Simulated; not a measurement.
`CC(C)(C(=O)c1ccccc1)S(C)(=O)=O`, 29 atoms. Hardware: 4 threads of AMD EPYC 7R43 on a shared host.

Correlated methods freeze 19 core orbitals.

(1) How many basis functions does each of these runs have, and roughly what does it cost? HF/6-31G, charge 0 singlet, energy; PBE0-D4/def2-SVP, charge 0 singlet, energy, from earlier orbitals; HF/STO-3G, charge 0 singlet, energy; r2SCAN-D4/def2-TZVP, charge 0 singlet, energy, from earlier orbitals; PBE0-D4/def2-SVP, charge -1 doublet at the geometry of the charge 0 singlet, energy; PBE0-D4/def2-TZVP, charge 0 singlet, energy and forces, from earlier orbitals; PBE0-D4/def2-SVP, charge 0 triplet at the geometry of the charge 0 singlet, energy; PBE0-D4/def2-SVP, charge -1 doublet, relaxation, 9 steps; PBE-D4/def2-SVP, charge -1 doublet, energy, from earlier orbitals; MP2/def2-SVP, charge 0 singlet, energy, from earlier orbitals; PBE0-D4/def2-SVP, charge 1 doublet at the geometry of the charge 0 singlet, energy; PBE0-D4/def2-SVP, charge -1 doublet, energy, from earlier orbitals.

Results:

(1) Other jobs shared the machine, so times can vary by a factor of up to 3. A dash marks memory too small to be measured apart from the calling script's.

```tsv
run	functions	fitting or Cholesky vectors	wall time	peak host memory (GiB)
HF/STO-3G, charge 0 singlet, energy	93	1322	2.5 s	–
HF/6-31G, charge 0 singlet, energy	167	2214	6.5 s	0.66
PBE-D4/def2-SVP, charge -1 doublet, energy, from earlier orbitals	284	3184	21 s	0.72
PBE0-D4/def2-SVP, charge 0 singlet, energy, from earlier orbitals	284	3187	23 s	1.9
PBE0-D4/def2-SVP, charge -1 doublet, energy, from earlier orbitals	284	2870	27 s	1.7
MP2/def2-SVP, charge 0 singlet, energy, from earlier orbitals	284	2869	30 s	1.3
PBE0-D4/def2-SVP, charge -1 doublet at the geometry of the charge 0 singlet, energy	284	2869	39 s	1.9
r2SCAN-D4/def2-TZVP, charge 0 singlet, energy, from earlier orbitals	555	3310	42 s	1.9
PBE0-D4/def2-SVP, charge 0 triplet at the geometry of the charge 0 singlet, energy	284	2869	46 s	1.9
PBE0-D4/def2-TZVP, charge 0 singlet, energy and forces, from earlier orbitals	555	3730	70 s	4.7
PBE0-D4/def2-SVP, charge 1 doublet at the geometry of the charge 0 singlet, energy	284	2869	80 s	1.9
PBE0-D4/def2-SVP, charge -1 doublet, relaxation, 9 steps	284	3205	5.9 min	1.7
```
